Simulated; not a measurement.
Species: the protactinium ion Pa+. Configuration: [Rn] 5f2 7s2. Calculated with a radial shooting solver on a logarithmic mesh with Libxc functionals: Dirac Kohn-Sham, PBE, spin-unpolarised, spherical densities, finite nucleus; open shells are shared between the two j in proportion to 2j + 1; Fermi nuclear charge, rms radius 5.6995 fm.

Normalised radial functions P(r) = r R(r) (large component), r in bohr:

```
   r/bohr * 6p1/2, o 5f7/2 (the largest magnitude, 0.918, reaches the edge; | marks zero, & curves that meet)
 0.001036                             &
 0.001216                             &
 0.001427                             &
 0.001674                             &
 0.001949                             o*
 0.002288                             o*
 0.002684                             o*
  0.00315                             o*
 0.003697                             o*
 0.004338                             o*
  0.00505                             o*
 0.005927                             o *
 0.006955                             o *
 0.008162                             o *
 0.009578                             o  *
  0.01115                             o  *
  0.01309                             o   *
  0.01536                             o   *
  0.01802                             o    *
  0.02115                             o    *
  0.02462                             o    *
  0.02889                             o    *
   0.0339                             o   *
  0.03978                             o  *
  0.04669                             |o*
  0.05435                             *o
  0.06378                          *  |o
  0.07485                        *    | o
  0.08784                       *     |  o
   0.1031                      *      |   o
    0.121                       *     |     o
   0.1408                          *  |      o
   0.1653                             |*       o
   0.1939                             |     *    o
   0.2276                             |        *  o
   0.2671                             |        * o
   0.3109                             |     *   o
   0.3648                             *      o
   0.4282                      *      | o
   0.5024                *        o   |
   0.5896               *   o         |
   0.6864             o    *          |
   0.8055        o                 *  |
   0.9453     o                       |       *
    1.109    o                        |                 *
    1.302     o                       |                        *
    1.515       o                     |                          *
    1.778          o                  |                        *
    2.087             o               |                   *
    2.449                 o           |             *
    2.874                    o        |        *
    3.373                       o     |    *
    3.926                         o   | *
    4.608                          o  |*
    5.407                           o *
    6.345                            o*
    7.446                             &
    8.669                             &
    10.17                             &
    11.94                             &
```

6p1/2: eigenvalue -35.711 eV, 4 radial nodes at r = 0.0533, 0.158, 0.368, 0.839 bohr, <r> = 1.69 bohr, 90 % of the charge inside 2.43 bohr. 5f7/2: eigenvalue -9.077 eV, 1 radial node at r = 0.453 bohr, <r> = 1.58 bohr, 90 % of the charge inside 2.60 bohr.

The run behind this needed 0.35 s of wall time on one thread (processor not recorded).
